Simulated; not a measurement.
Pu IV, 91 electrons, occupied as [Rn] 5f5 (the NIST ground configuration). Calculated with a radial shooting solver on a logarithmic mesh with Libxc functionals: scalar-relativistic Kohn-Sham, SCAN, spin-polarised, spherical densities, finite nucleus; open shells are filled with parallel spins first (spin-orbit coupling, left out, can overturn this in heavy ions); meta-GGA in the generalised Kohn-Sham scheme; Fermi nuclear charge, rms radius 5.8948 fm.

Normalised radial functions P(r) = r R(r), r in bohr:

r	5d up
0.0007265	0.0000
0.0008458	0.0000
0.0009847	0.0000
0.001146	0.0000
0.001334	0.0001
0.001554	0.0001
0.001809	0.0001
0.002106	0.0002
0.002451	0.0003
0.002854	0.0005
0.003322	0.0007
0.003867	0.0010
0.004502	0.0015
0.005241	0.0023
0.006102	0.0034
0.007103	0.0050
0.008269	0.0074
0.009627	0.0109
0.01121	0.0160
0.01305	0.0232
0.01519	0.0334
0.01768	0.0477
0.02058	0.0673
0.02396	0.0937
0.0279	0.1283
0.03248	0.1724
0.03781	0.2262
0.04402	0.2888
0.05124	0.3568
0.05965	0.4233
0.06945	0.4773
0.08085	0.5036
0.09412	0.4846
0.1096	0.4041
0.1276	0.2527
0.1485	0.0349
0.1729	-0.2251
0.2013	-0.4778
0.2343	-0.6613
0.2727	-0.7131
0.3175	-0.5914
0.3696	-0.2959
0.4303	0.1288
0.501	0.5874
0.5832	0.9794
0.679	1.2242
0.7904	1.2742
0.9202	1.1504
1.071	0.9163
1.247	0.6478
1.452	0.4053
1.69	0.2227
1.968	0.1060
2.291	0.0438
2.667	0.0156
3.104	0.0045
3.614	0.0010
4.207	0.0002
4.898	0.0000
5.702	0.0000
6.638	0.0000
7.728	0.0000

5d up: eigenvalue -136.04 eV, 2 radial nodes at r = 0.152, 0.412 bohr, <r> = 0.841 bohr, 90 % of the charge inside 1.22 bohr.

Empty levels of this run are not shown, since the potential may be unsettled where no density lies.

Time and hardware: the calculation behind this took 0.38 s (wall time) on one thread (processor not recorded).
